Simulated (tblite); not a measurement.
A geometry optimisation, step by step.

Species: CH11GeNSi2.
Atom-mapped SMILES: `[CH3:1][GeH2:2][SiH2:3][NH:4][SiH3:5]` (hydrogens: H6, H7, H8 on C1; H9, H10 on Ge2; H11, H12 on Si3; H13 on N4; H14, H15, H16 on Si5)

Computed with GFN2-xTB (tblite), gas phase: L-BFGS steps from a force-field or distance-geometry start until the largest atomic force falls under 0.01 eV/Å. 11 of its 112 geometries are shown.

Step 0: E = -437.5687 eV, largest atomic force 1.880 eV/Å
```
atom  x, y, z in Å  |  force x, y, z in eV/Å
C1      2.373    0.460    0.606    0.265   0.281   0.440
Ge2     1.381   -0.912   -0.361   -0.278  -0.503   0.066
Si3    -0.418    0.048   -1.412   -0.551   0.615   0.102
N4     -1.333    1.097   -0.276   -0.950  -1.555  -0.462
Si5    -2.205    0.020    0.885    0.333   0.722  -0.347
H6      2.714    1.229   -0.115   -0.076  -0.383   0.559
H7      1.696    0.940    1.349    0.614  -0.294  -0.515
H8      3.240    0.013    1.128   -0.378   0.525  -0.202
H9      2.316   -1.587   -1.399   -0.236   0.033   0.490
H10     0.881   -1.983    0.661    0.493   0.186  -0.423
H11    -1.307   -0.995   -1.969    0.090   0.160  -0.090
H12     0.066    0.882   -2.518   -0.191   0.111   0.019
H13    -2.067    1.589   -0.814    0.754  -0.094   0.503
H14    -3.038    0.842    1.760    0.044   0.149  -0.106
H15    -1.241   -0.718    1.698    0.081   0.068  -0.093
H16    -3.066   -0.915    0.150   -0.015  -0.021   0.058
```

Step 11: E = -437.9940 eV, largest atomic force 0.399 eV/Å
```
atom  x, y, z in Å  |  force x, y, z in eV/Å
C1      2.401    0.465    0.638   -0.106  -0.155  -0.096
Ge2     1.345   -0.902   -0.339   -0.062   0.059  -0.259
Si3    -0.482    0.029   -1.515    0.317  -0.240   0.038
N4     -1.447    0.875   -0.352   -0.035   0.052  -0.055
Si5    -2.268    0.003    0.897   -0.092  -0.167   0.024
H6      2.746    1.217   -0.070    0.002  -0.006   0.112
H7      1.754    0.947    1.369    0.097   0.036  -0.019
H8      3.264    0.048    1.153   -0.052   0.031  -0.027
H9      2.299   -1.633   -1.280   -0.010   0.117   0.037
H10     1.036   -2.039    0.612   -0.037   0.040   0.067
H11    -1.289   -1.022   -2.164    0.097   0.093  -0.064
H12    -0.050    1.013   -2.517   -0.073  -0.022   0.066
H13    -1.931    1.686   -0.699   -0.001   0.043  -0.002
H14    -3.010    0.972    1.699   -0.015   0.048  -0.037
H15    -1.212   -0.656    1.667   -0.054  -0.009   0.025
H16    -3.163   -0.993    0.274    0.024   0.082   0.190
```

Step 22: E = -438.0394 eV, largest atomic force 0.109 eV/Å
```
atom  x, y, z in Å  |  force x, y, z in eV/Å
C1      2.392    0.454    0.629   -0.012  -0.026  -0.018
Ge2     1.353   -0.895   -0.370    0.021  -0.019  -0.026
Si3    -0.462    0.001   -1.535   -0.012   0.030  -0.036
N4     -1.494    0.789   -0.387    0.029   0.005  -0.053
Si5    -2.299   -0.006    0.924    0.038   0.071  -0.035
H6      2.763    1.219   -0.051    0.017   0.000   0.044
H7      1.765    0.941    1.373    0.032  -0.005  -0.009
H8      3.242    0.003    1.136    0.001   0.052   0.011
H9      2.345   -1.586   -1.288   -0.022  -0.004   0.017
H10     1.033   -1.999    0.619    0.002  -0.001  -0.052
H11    -1.202   -1.016   -2.293    0.002  -0.036  -0.011
H12    -0.086    1.055   -2.484    0.050   0.008   0.026
H13    -1.867    1.676   -0.685   -0.074  -0.067   0.043
H14    -3.005    1.047    1.646    0.001   0.033   0.043
H15    -1.247   -0.656    1.705   -0.006   0.007   0.069
H16    -3.239   -1.017    0.437   -0.067  -0.045  -0.013
```

Step 33: E = -438.0511 eV, largest atomic force 0.101 eV/Å
```
atom  x, y, z in Å  |  force x, y, z in eV/Å
C1      2.401    0.451    0.628   -0.003  -0.008  -0.006
Ge2     1.370   -0.885   -0.397   -0.042  -0.049   0.078
Si3    -0.452    0.003   -1.550   -0.023   0.003  -0.056
N4     -1.516    0.749   -0.402    0.023   0.005  -0.019
Si5    -2.308   -0.004    0.943   -0.001   0.028   0.000
H6      2.779    1.227   -0.033    0.016   0.000  -0.003
H7      1.764    0.929    1.369    0.000  -0.009   0.013
H8      3.246    0.002    1.142    0.007   0.011   0.011
H9      2.359   -1.586   -1.302    0.026  -0.004  -0.034
H10     1.022   -2.000    0.570    0.026   0.012  -0.016
H11    -1.157   -1.020   -2.341    0.025   0.045   0.019
H12    -0.042    1.079   -2.462   -0.032  -0.006   0.029
H13    -1.927    1.617   -0.704   -0.023  -0.038  -0.020
H14    -2.981    1.087    1.647   -0.018   0.027   0.017
H15    -1.283   -0.635    1.775    0.018  -0.004  -0.024
H16    -3.282   -1.005    0.493   -0.001  -0.013   0.009
```

Step 44: E = -438.0583 eV, largest atomic force 0.106 eV/Å
```
atom  x, y, z in Å  |  force x, y, z in eV/Å
C1      2.410    0.435    0.639    0.001   0.024   0.014
Ge2     1.383   -0.898   -0.392   -0.099   0.032  -0.018
Si3    -0.437    0.009   -1.545    0.008  -0.016  -0.018
N4     -1.532    0.733   -0.411   -0.012   0.005  -0.028
Si5    -2.313    0.022    0.964   -0.006  -0.029  -0.020
H6      2.786    1.214   -0.021    0.013   0.001  -0.024
H7      1.766    0.912    1.373   -0.010  -0.003   0.034
H8      3.257   -0.001    1.161   -0.001  -0.027   0.002
H9      2.363   -1.568   -1.330    0.029  -0.009  -0.021
H10     1.050   -2.036    0.548    0.013  -0.003   0.013
H11    -1.115   -0.993   -2.387    0.024   0.018   0.029
H12    -0.040    1.118   -2.424    0.012  -0.024   0.026
H13    -2.032    1.520   -0.792   -0.017   0.013   0.001
H14    -2.970    1.134    1.654    0.009  -0.004  -0.001
H15    -1.278   -0.608    1.781    0.037   0.011  -0.008
H16    -3.304   -0.984    0.556   -0.001   0.011   0.019
```

Step 56: E = -438.0638 eV, largest atomic force 0.054 eV/Å
```
atom  x, y, z in Å  |  force x, y, z in eV/Å
C1      2.407    0.420    0.656    0.004   0.004   0.012
Ge2     1.367   -0.898   -0.383    0.025   0.027  -0.040
Si3    -0.436    0.019   -1.546   -0.024   0.004  -0.007
N4     -1.597    0.706   -0.457    0.028  -0.021   0.006
Si5    -2.311    0.038    0.974    0.019   0.013  -0.008
H6      2.794    1.198    0.001    0.001  -0.011  -0.005
H7      1.778    0.902    1.401   -0.004  -0.013   0.017
H8      3.249   -0.040    1.167    0.005   0.007   0.009
H9      2.357   -1.526   -1.351   -0.032   0.012   0.027
H10     1.084   -2.065    0.537   -0.027   0.002   0.005
H11    -1.063   -0.978   -2.429    0.002   0.007  -0.010
H12    -0.004    1.151   -2.379   -0.006  -0.020   0.000
H13    -2.149    1.439   -0.871   -0.006   0.017  -0.026
H14    -2.934    1.171    1.660    0.009  -0.004   0.010
H15    -1.223   -0.558    1.748    0.005  -0.002  -0.004
H16    -3.327   -0.971    0.649    0.001  -0.021   0.012
```

Step 67: E = -438.0667 eV, largest atomic force 0.093 eV/Å
```
atom  x, y, z in Å  |  force x, y, z in eV/Å
C1      2.408    0.416    0.676   -0.007  -0.002   0.002
Ge2     1.353   -0.882   -0.379    0.050  -0.004   0.004
Si3    -0.442    0.024   -1.560   -0.017   0.006  -0.035
N4     -1.618    0.705   -0.482    0.051  -0.070   0.034
Si5    -2.289    0.046    0.975    0.003   0.001   0.002
H6      2.797    1.197    0.026   -0.018  -0.001   0.008
H7      1.784    0.890    1.431   -0.004   0.003  -0.003
H8      3.251   -0.050    1.180   -0.021  -0.027  -0.016
H9      2.335   -1.514   -1.350   -0.011   0.003   0.023
H10     1.045   -2.056    0.527   -0.005   0.012   0.003
H11    -1.057   -0.972   -2.455    0.015   0.016   0.017
H12     0.005    1.149   -2.392   -0.022   0.003  -0.003
H13    -2.196    1.403   -0.917   -0.045   0.045  -0.012
H14    -2.903    1.173    1.680    0.017  -0.002  -0.017
H15    -1.177   -0.540    1.722    0.005   0.015  -0.007
H16    -3.304   -0.979    0.692    0.007   0.002   0.000
```

Step 78: E = -438.0700 eV, largest atomic force 0.031 eV/Å
```
atom  x, y, z in Å  |  force x, y, z in eV/Å
C1      2.395    0.404    0.704   -0.004  -0.002  -0.003
Ge2     1.337   -0.860   -0.385   -0.010  -0.003  -0.001
Si3    -0.441    0.043   -1.594    0.000  -0.010   0.002
N4     -1.647    0.670   -0.519    0.005  -0.012   0.006
Si5    -2.250    0.054    0.984   -0.006  -0.005   0.002
H6      2.793    1.200    0.078   -0.004   0.002   0.008
H7      1.780    0.862    1.475   -0.005  -0.005  -0.005
H8      3.232   -0.094    1.187   -0.004   0.007   0.005
H9      2.329   -1.508   -1.331    0.016  -0.007  -0.013
H10     0.992   -2.030    0.512   -0.001  -0.001   0.002
H11    -1.018   -0.958   -2.507   -0.006  -0.007  -0.005
H12    -0.022    1.186   -2.416    0.001   0.008   0.011
H13    -2.278    1.316   -0.966   -0.009   0.024  -0.018
H14    -2.838    1.204    1.675   -0.001   0.000   0.000
H15    -1.102   -0.497    1.702    0.008   0.003   0.007
H16    -3.272   -0.982    0.776    0.019   0.008   0.002
```

Step 89: E = -438.0708 eV, largest atomic force 0.043 eV/Å
```
atom  x, y, z in Å  |  force x, y, z in eV/Å
C1      2.385    0.401    0.706   -0.013  -0.005  -0.008
Ge2     1.338   -0.865   -0.392   -0.033   0.027   0.003
Si3    -0.443    0.039   -1.601    0.005   0.012   0.037
N4     -1.648    0.669   -0.526   -0.003  -0.015   0.016
Si5    -2.237    0.059    0.986    0.001   0.001  -0.015
H6      2.782    1.204    0.088   -0.006  -0.008   0.011
H7      1.760    0.849    1.475    0.009  -0.004  -0.005
H8      3.222   -0.095    1.193   -0.014   0.014   0.000
H9      2.335   -1.514   -1.331    0.019  -0.010  -0.018
H10     0.987   -2.031    0.507    0.001  -0.014   0.001
H11    -1.021   -0.959   -2.516   -0.004  -0.006  -0.011
H12    -0.027    1.193   -2.408    0.015   0.002  -0.019
H13    -2.280    1.315   -0.972    0.011  -0.003   0.002
H14    -2.830    1.208    1.674   -0.006   0.006  -0.002
H15    -1.082   -0.476    1.703    0.009   0.003   0.004
H16    -3.249   -0.988    0.787    0.008   0.002   0.005
```

Step 100: E = -438.0733 eV, largest atomic force 0.024 eV/Å
```
atom  x, y, z in Å  |  force x, y, z in eV/Å
C1      2.323    0.385    0.722    0.000   0.000  -0.004
Ge2     1.330   -0.888   -0.417   -0.008   0.013   0.014
Si3    -0.437    0.040   -1.623   -0.005   0.004   0.006
N4     -1.636    0.663   -0.537   -0.003  -0.005  -0.001
Si5    -2.180    0.082    1.003    0.016   0.006  -0.012
H6      2.710    1.208    0.124    0.006  -0.005   0.002
H7      1.667    0.806    1.480    0.000  -0.003  -0.007
H8      3.162   -0.090    1.226    0.000  -0.004  -0.009
H9      2.349   -1.521   -1.347    0.002   0.021   0.012
H10     0.972   -2.065    0.464   -0.002  -0.020  -0.003
H11    -1.028   -0.935   -2.553   -0.004  -0.003  -0.002
H12    -0.001    1.196   -2.419   -0.004  -0.002   0.000
H13    -2.286    1.292   -0.983    0.001   0.001  -0.001
H14    -2.816    1.226    1.659    0.004   0.003  -0.006
H15    -0.988   -0.374    1.716   -0.012  -0.001   0.012
H16    -3.147   -1.015    0.861    0.010  -0.003  -0.002
```

Step 111: E = -438.0741 eV, largest atomic force 0.010 eV/Å
```
atom  x, y, z in Å  |  force x, y, z in eV/Å
C1      2.304    0.379    0.728   -0.001  -0.003   0.003
Ge2     1.321   -0.894   -0.418    0.007   0.007  -0.001
Si3    -0.438    0.037   -1.631   -0.004   0.004  -0.001
N4     -1.632    0.662   -0.542   -0.003   0.000   0.001
Si5    -2.162    0.089    1.006    0.006   0.002   0.001
H6      2.691    1.202    0.130    0.005  -0.005   0.006
H7      1.647    0.800    1.485   -0.003   0.000   0.000
H8      3.143   -0.095    1.232    0.002  -0.002  -0.003
H9      2.355   -1.500   -1.347    0.002  -0.001  -0.002
H10     0.968   -2.087    0.444    0.003  -0.001  -0.002
H11    -1.035   -0.932   -2.563    0.001  -0.003   0.001
H12     0.003    1.194   -2.424   -0.003  -0.005  -0.003
H13    -2.285    1.288   -0.985   -0.001   0.001   0.002
H14    -2.810    1.235    1.647   -0.008   0.001   0.001
H15    -0.968   -0.343    1.733   -0.003   0.004  -0.003
H16    -3.108   -1.027    0.876   -0.001   0.000   0.000
```

Question: Summarise the path.

Answer: The energy falls by 0.5055 eV from step 0 to step 111; nine tenths of that is first reached at step 17. It falls at every step. The largest force goes from 1.880 to 0.010 eV/Å. Among the bonds N4–Si5 changes most, from 1.807 to 1.733 Å; the atoms move by 0.383 Å rms after alignment.

Question: Follow the three bonds and two angles with the largest change from start to end.

Answer: 
```tsv
step	E above end (eV)	largest force (eV/Å)	N4–Si5 (Å)	Si3–N4 (Å)	Ge2–H10 (Å)	Si3–N4–Si5 (°)	H9–Ge2–H10 (°)
0	0.5055	1.880	1.807	1.796	1.563	107.7	109.4
5	0.1974	0.443	1.738	1.735	1.497	116.9	104.4
10	0.0930	0.298	1.733	1.733	1.515	120.3	98.6
14	0.0594	0.159	1.731	1.737	1.521	120.7	98.9
19	0.0408	0.165	1.731	1.732	1.510	123.0	101.5
24	0.0317	0.117	1.731	1.732	1.520	126.0	101.2
29	0.0261	0.074	1.734	1.735	1.511	126.7	102.0
34	0.0224	0.066	1.733	1.733	1.514	127.7	100.8
39	0.0190	0.103	1.734	1.734	1.513	128.8	101.0
43	0.0165	0.094	1.733	1.734	1.516	129.2	101.3
48	0.0140	0.071	1.734	1.734	1.513	129.3	100.9
53	0.0114	0.048	1.733	1.734	1.512	129.7	100.9
58	0.0099	0.045	1.733	1.733	1.517	130.0	101.1
63	0.0084	0.033	1.733	1.734	1.513	129.5	101.0
68	0.0070	0.064	1.735	1.733	1.516	129.6	101.1
72	0.0056	0.049	1.733	1.733	1.515	130.2	101.1
77	0.0042	0.029	1.734	1.733	1.514	130.6	100.8
82	0.0039	0.033	1.733	1.733	1.515	130.7	100.9
87	0.0035	0.016	1.733	1.733	1.514	130.5	101.0
92	0.0023	0.042	1.734	1.734	1.514	130.7	101.1
97	0.0012	0.065	1.732	1.732	1.514	131.0	100.9
101	0.0007	0.032	1.734	1.734	1.514	130.7	101.1
106	0.0002	0.013	1.733	1.733	1.514	130.8	100.9
111	0.0000	0.010	1.733	1.733	1.514	130.7	101.1
```

The cost below is that of the whole relaxation. The run took 0.92 s on an Arm Neoverse V1 with one thread, on a shared host.
